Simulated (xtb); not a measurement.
C6H12O2 (SMILES COC(=O)C(C)(C)C), singlet, geometry from GFN2-xTB.

xtb was given this input:
```
$ xtb mol.xyz --gfn 0 --alpb acetonitrile --json

# file mol.xyz
20

C      2.65959853     0.31981790    -0.51708838
O      1.42608891     0.33433299     0.18513904
C      0.35802587    -0.10680283    -0.49433264
O      0.42075051    -0.49494876    -1.63071597
C     -0.90874807    -0.04760940     0.35209156
C     -1.14663063     1.40796673     0.76787169
C     -0.70468056    -0.92280920     1.59323199
C     -2.08515330    -0.56345970    -0.47481904
H      2.91882979    -0.70046035    -0.80731888
H      2.59040014     0.93251231    -1.41826051
H      3.40380986     0.72395988     0.16440464
H     -2.04615874     1.47492446     1.37569236
H     -1.27513290     2.03881900    -0.10917489
H     -0.30497609     1.78095682     1.34557483
H     -1.59744528    -0.89532781     2.21397325
H     -0.51645287    -1.95494588     1.30513262
H      0.13905713    -0.56420998     2.17700645
H     -2.99929554    -0.52861782     0.11246175
H     -2.21545976     0.04309556    -1.36728322
H     -1.90636200    -1.58840109    -0.78932378
```

### Question
Predict the partial charges in atom order from GFN0-xTB with ALPB(acetonitrile) in xtb.

### Answer
C1 -0.08, O2 -0.44, C3 0.57, O4 -0.67, C5 0.20, C6 -0.49, C7 -0.49, C8 -0.46, H9 0.12, H10 0.12, H11 0.10, H12 0.16, H13 0.16, H14 0.18, H15 0.16, H16 0.16, H17 0.18, H18 0.16, H19 0.18, H20 0.18

### Question
Predict the HOMO-LUMO gap from GFN0-xTB with ALPB(acetonitrile).

### Answer
4.49 eV
